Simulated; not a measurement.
Results of a calculation; reference values are marked as such.
Cf49+, configuration [Kr] 4d10 4f3. Level of theory: scalar-relativistic Kohn-Sham, LDA (Slater exchange, VWN5 correlation), spin-polarised, spherical densities, finite nucleus; open shells are filled with parallel spins first (spin-orbit coupling, left out, can overturn this in heavy ions); Fermi nuclear charge, rms radius 5.84 fm (estimated from 0.836 A^(1/3) + 0.57 fm) (a radial shooting solver on a logarithmic mesh with Libxc functionals).

Radial electron density D(r) = 4 pi r^2 rho(r):

r (bohr)  D(r) (e/bohr)  spin D(r)
0.001417          46.37  -0.000382
0.001816          60.64  -0.000490
0.002346          78.07  -0.000616
0.00303           97.40  -0.000746
0.003883          116.2  -0.000865
0.005016          132.8  -0.000970
0.006479          142.9   -0.00108
0.008303          143.9   -0.00126
0.01073           136.5   -0.00171
0.01374           127.5   -0.00270
0.01775           128.0   -0.00448
0.02293           147.4   -0.00652
0.02939           177.8   -0.00645
0.03796           196.2    0.00299
0.04904           182.3     0.0467
0.06284           158.4      0.206
0.08118           164.5      0.759
0.1049            185.0       2.30
0.1344            156.7       5.37
0.1736            99.81       9.81
0.2242            93.76       12.8
0.2873            98.62       11.1
0.3712            56.43       5.79
0.4794            14.02       1.57
0.6144            1.421      0.199
0.7936          0.04123    0.00814
1.025         0.0002728  0.0000813

D(r) has 4 maxima, at r = 0.00754, 0.0386, 0.106, 0.265 bohr, and minima at 0.0156, 0.0686, 0.200 bohr, inside which lie 1.82, 10.84, 29.60 electrons.

The calculation behind this took 0.24 s of wall time on one thread (processor not recorded).
